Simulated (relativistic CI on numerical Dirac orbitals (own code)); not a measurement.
A reference radial Dirac CI calculation of Rn³⁺ gave the lowest total energy -23550.03140 Ha in 24 SCF steps, from this input:

```
atom Rn  Z=86  charge=3  electrons=83
nucleus A=222  rms_radius_fm=5.6915
hamiltonian dirac-coulomb  breit=on  qed=on  c_scale=1
orbitals kli  potential=per-configuration
slater_scale 1
correlation none
mixing on
grid step=0.0125 r_max=64.9
scf mixing=0.4 start=green max_iterations=150 tolerance=2e-08 node_fill=0.05
configurations
  [Xe] 4f14 5d10 6s2 6p3
  [Xe] 4f14 5d10 6s 6p4
end
```

One setting was then changed, and the output read:

```
SCF 1: [Xe] 4f14 5d10 6s2 6p3
 iter      energy (Ha)   residual   last orbital (Ha)
    1    -23542.479842   3.58e+00     -2.38613
    2    -23594.385577   1.08e+00     -1.61042
    3    -23599.296466   2.81e-01     -1.37995
    4    -23599.579543   1.48e-01     -1.40600
    5    -23599.618417   1.08e-02     -1.38273
    6    -23599.617413   6.62e-03     -1.38117
    7    -23599.618438   3.38e-04     -1.38211
    8    -23599.618567   4.70e-04     -1.38232
    9    -23599.618501   4.57e-06     -1.38224
   10    -23599.618500   4.96e-06     -1.38224
   11    -23599.618500   1.46e-07     -1.38225
   12    -23599.618500   6.12e-09     -1.38225
SCF 2: [Xe] 4f14 5d10 6s 6p4
 iter      energy (Ha)   residual   last orbital (Ha)
    1    -23542.140997   3.57e+00     -2.38613
    2    -23593.775602   1.08e+00     -1.60623
    3    -23598.677285   2.82e-01     -1.37664
    4    -23598.955051   1.49e-01     -1.40557
    5    -23598.994565   1.12e-02     -1.38209
    6    -23598.993699   6.50e-03     -1.38025
    7    -23598.994645   3.10e-04     -1.38124
    8    -23598.994757   4.48e-04     -1.38146
    9    -23598.994700   4.92e-06     -1.38137
   10    -23598.994698   4.98e-06     -1.38137
   11    -23598.994699   1.58e-07     -1.38138
   12    -23598.994699   5.35e-09     -1.38138
orbital energies (Ha): 5s -8.6384  5p1/2 -6.8388  5p3/2 -5.6518  5d3/2 -3.0687  5d5/2 -2.9077  6s -2.0143  6p1/2 -1.5540  6p3/2 -1.3822
configuration averages (Ha): Dirac-Coulomb, Breit, QED
  6s2 6p3                     -23599.618500   29.371369    0.000000
  6s 6p4                      -23598.994699   29.371445    0.000000
levels: no., configuration, term, J, E (cm-1), weight
   1 6s2 6p3                4S*  3/2              0.0  0.48
   2 6s2 6p3                2D*  3/2          30377.8  0.54
   3 6s2 6p3                2D*  5/2          39074.4  1.00
   4 6s2 6p3                2P*  1/2          50689.4  1.00
   5 6s2 6p3                2P*  3/2          81961.0  0.61
   6 6s 6p4                 4P   5/2         131265.3  0.89
   7 6s 6p4                 4P   3/2         150871.0  0.77
   8 6s 6p4                 4P   1/2         151368.4  0.70
   9 6s 6p4                 2D   3/2         177545.7  0.67
  10 6s 6p4                 2D   5/2         189422.6  0.89
  11 6s 6p4                 2S   1/2         201808.5  0.41
  12 6s 6p4                 2P   3/2         212285.1  0.80
  13 6s 6p4                 2P   1/2         246114.5  0.63
lowest total energy -23570.426009 Ha
end: converged
```

(1) Which setting was changed?
A. end of the grid
B. node fill of the KLI weights
C. configuration list
D. QED terms

Answers

(1) D. The QED terms off.
